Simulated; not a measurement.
Computed with an electronic-structure code on PBE0-D4/def2-TZVP structures; ΔE is electronic, products minus reactants. CCSD(T)/CBS adds triple-zeta CCSD(T) − MP2 to the extrapolated MP2 energy (def2 sets, frozen cores). Functionals use def2-TZVPP. B3LYP here is the variant with VWN-RPA as its local correlation; programs differ in this. def2 core potentials past Kr. For Nb outer-core shells are correlated without core-valence functions, which leaves a few kJ/mol of doubt a bond. One conformer a species, not always the lowest.

Reaction (redistribution): `[OH][Nb]([F])([F])([F])[F]` + `CN([SiH3])[SiH2]F` → `[F][Nb]([F])([F])([F])[F]` + `CN([SiH3])[SiH2]O`

`[OH][Nb]([F])([F])([F])[F]`:

Cartesian coordinates in Å:
```
O -1.030 -1.021 -0.316
Nb 0.256 0.258 0.087
F -0.650 1.553 -0.863
F -0.036 0.084 1.897
F 1.559 1.546 0.473
F 1.578 -0.736 -0.727
H -1.676 -1.683 -0.551
```

`CN([SiH3])[SiH2]F`:

Z-matrix (Å, degrees):
```
C
N 1 1.464
H 1 1.095 2 110.8
H 1 1.093 2 110.7 3 -118.9
H 1 1.095 2 112.0 3 120.7
Si 2 1.734 1 115.9 3 -48.3
Si 2 1.705 1 119.0 3 138.4
H 6 1.489 2 111.2 1 -59.2
H 6 1.489 2 109.6 1 59.4
H 6 1.483 2 108.3 1 -179.9
F 7 1.603 2 112.7 1 77.2
H 7 1.478 2 109.1 1 -164.2
H 7 1.482 2 109.0 1 -39.3
```

`[F][Nb]([F])([F])([F])[F]`:

```xyz
6

F    -1.323    0.140   -1.305
Nb    0.000    0.000    0.000
F     0.187    1.821    0.005
F    -1.198   -0.802    1.128
F     1.012   -1.020   -1.135
F     1.323   -0.139    1.306
```

`CN([SiH3])[SiH2]O`:

Z-matrix (Å, degrees):
```
C
N 1 1.461
H 1 1.095 2 111.0
H 1 1.094 2 110.6 3 -118.7
H 1 1.096 2 112.4 3 120.6
Si 2 1.730 1 116.0 3 -47.9
Si 2 1.719 1 119.4 3 139.7
H 6 1.483 2 108.5 1 179.4
H 6 1.490 2 109.8 1 58.6
H 6 1.491 2 111.6 1 -59.9
O 7 1.648 2 116.0 1 84.5
H 7 1.477 2 108.4 1 -158.6
H 7 1.489 2 106.0 1 -36.3
H 11 0.958 7 118.2 2 -75.3
```

| level | ΔE (kJ/mol) |
| --- | --- |
| PBE-D4 | 10.2 |
| B3LYP-D4 | 15.8 |
| B3LYP | 17.2 |
| HF/def2-TZVPP | 20.4 |
| MP2/def2-TZVPP | 19.3 |
| SCS-MP2/def2-TZVPP | 19.0 |
| HF/def2-QZVPP | 19.6 |
| SCS-MP2/def2-QZVPP | 20.3 |

Q: What does CCSD(T)/CBS give? (Estimate.)

A: the program gave: +21.0 kJ/mol. The listed levels differ from it by -10.8, -5.2, -3.8, -0.6, -1.7, -2.0, -1.4, -0.7 kJ/mol.

Largest T1 diagnostic among the species: 0.020, so the coupled-cluster value is less sure than usual.

From PBE to PBE0 (25 % exact exchange), in def2-TZVPP and without D4, ΔE moves by +3.5 kJ/mol.

CCSD(T)/CBS has its own doubt, a few kJ/mol and more with outer-core shells, so smaller differences from it don't rank the levels.

Wall times of runs on species here (6 to 14 atoms): PBE-D4/def2-TZVPP single point (4 runs), 2 to 7 s each on 2 to 4 threads, plus one NVIDIA H100 GPU for one of the runs; B3LYP-D4/def2-TZVPP single point (4 runs), 3.6 to 10 s each on 2 to 4 threads, plus one NVIDIA H100 GPU for one of the runs; PBE0-D4/def2-TZVP relaxation (4 runs), 12 s to 1.9 min each on 2 to 4 threads, plus one NVIDIA H100 GPU for one of the runs; CCSD(T)/def2-TZVPP single point (4 runs), 11 s to 4.8 min each on 2 to 4 threads, plus one NVIDIA H100 GPU for one of the runs. They ran on various AMD EPYC, Arm Neoverse and Intel Xeon processors. The hosts and some GPUs were shared with other jobs. The program was a development build.
